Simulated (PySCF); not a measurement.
**First hyperpolarisability: SMILES C(=C\C=C)/C=C/C=C/N, C₈H₁₁N**

Molfile (atoms numbered from 1):
```
C8H11N
     RDKit          3D

 20 19  0  0  0  0  0  0  0  0999 V2000
   -4.8539   -0.3007    1.8729 C   0  0  0  0  0  0  0  0  0  0  0  0
   -3.8409    0.3576    1.2828 C   0  0  0  0  0  0  0  0  0  0  0  0
   -2.5083   -0.1648    1.0950 C   0  0  0  0  0  0  0  0  0  0  0  0
   -1.5019    0.5199    0.4961 C   0  0  0  0  0  0  0  0  0  0  0  0
   -0.1689    0.0284    0.2949 C   0  0  0  0  0  0  0  0  0  0  0  0
    0.8189    0.7394   -0.3096 C   0  0  0  0  0  0  0  0  0  0  0  0
    2.1622    0.2875   -0.5257 C   0  0  0  0  0  0  0  0  0  0  0  0
    3.1065    1.0472   -1.1364 C   0  0  0  0  0  0  0  0  0  0  0  0
    4.3837    0.6698   -1.4375 N   0  0  0  0  0  0  0  0  0  0  0  0
   -4.7224   -1.3152    2.2621 H   0  0  0  0  0  0  0  0  0  0  0  0
   -5.8415    0.1522    1.9842 H   0  0  0  0  0  0  0  0  0  0  0  0
   -4.0182    1.3733    0.9070 H   0  0  0  0  0  0  0  0  0  0  0  0
   -2.3121   -1.1791    1.4642 H   0  0  0  0  0  0  0  0  0  0  0  0
   -1.7121    1.5341    0.1312 H   0  0  0  0  0  0  0  0  0  0  0  0
    0.0521   -0.9838    0.6550 H   0  0  0  0  0  0  0  0  0  0  0  0
    0.5780    1.7501   -0.6653 H   0  0  0  0  0  0  0  0  0  0  0  0
    2.4254   -0.7203   -0.1825 H   0  0  0  0  0  0  0  0  0  0  0  0
    2.8416    2.0547   -1.4768 H   0  0  0  0  0  0  0  0  0  0  0  0
    4.7462   -0.1729   -1.0103 H   0  0  0  0  0  0  0  0  0  0  0  0
    5.0712    1.3918   -1.5985 H   0  0  0  0  0  0  0  0  0  0  0  0
  1  2  2  0
  2  3  1  0
  3  4  2  0
  4  5  1  0
  5  6  2  0
  6  7  1  0
  7  8  2  0
  8  9  1  0
  1 10  1  0
  1 11  1  0
  2 12  1  0
  3 13  1  0
  4 14  1  0
  5 15  1  0
  6 16  1  0
  7 17  1  0
  8 18  1  0
  9 19  1  0
  9 20  1  0
M  END
```

The calculation used quadratic response CAM-B3LYP/aug-cc-pVDZ first hyperpolarisability, Taylor convention, gas phase in PySCF 2.14.0. Geometry: PBE0-D3(BJ)/def2-SVP.

Task: What is the first hyperpolarisability, and how does it disperse?

Result: In au, Taylor convention; the vector part is βᵢ = ⅓ Σⱼ (βᵢⱼⱼ + βⱼᵢⱼ + βⱼⱼᵢ); β∥ is 3/5 of the vector part along the dipole, the dipole points from − to +:
| process | λ (nm) | β vector norm | β∥ | β HRS | depolarisation ratio |
| --- | --- | --- | --- | --- | --- |
| static β(0;0,0) | ∞ | 3854.6 | 2264.1 | 1582.4 | 5.15 |
| second harmonic β(−2ω;ω,ω) | 1907 | 4581.5 | 2692.8 | 1882.0 | 5.13 |
| Pockels β(−ω;ω,0) | 1907 | 4075.9 | 2394.6 | – | – |
| second harmonic β(−2ω;ω,ω) | 1064 | 7207.4 | 4242.0 | 2966.2 | 5.06 |
| Pockels β(−ω;ω,0) | 1064 | 4640.2 | 2727.4 | – | – |

Task: Which lowest excitations, dipole and polarisabilities go with it?

Result: S1 3.93 eV (f = 1.681); S2 4.18 eV (f = 0.007); S3 4.45 eV (f = 0.000); dipole 4.09 D; isotropic α 167.5 au static, 170.0 au at 1907 nm, 176.0 au at 1064 nm, 178.3 au at 953.5 nm, 214.3 au at 532 nm.

Timing: the PySCF run behind this (20 atoms in its input) needed 89 s on one thread of Arm Neoverse V2, with a peak memory of 1.3 GiB. The host was shared with other jobs, which can slow a run.
